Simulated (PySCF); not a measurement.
Here is a job for PySCF.
```python
from pyscf import gto, scf, dft

mol = gto.Mole()
mol.atom = '''
    Cl   -0.000000   -0.000000   -1.317027
    Ge    0.000000    0.000000    0.699671
'''
mol.basis = 'sto-3g'
mol.charge = 1
mol.spin = 0
mol.verbose = 4
mol.build()

mf = dft.RKS(mol)
mf.xc = 'scan'
mf.kernel()
```

What does this run give for the number of basis functions, total energy, nuclear repulsion energy, HOMO-LUMO gap, HOMO energy, Mulliken (on the basis functions themselves) charges in atom order?


- number of basis functions = 27
- total energy = -2508.224201 Ha
- nuclear repulsion energy = 142.7444 Eh
- HOMO-LUMO gap = 2.91 eV
- HOMO energy = -12.12 eV
- Mulliken (on the basis functions themselves) charges in atom order = Cl1 -0.02, Ge2 1.02
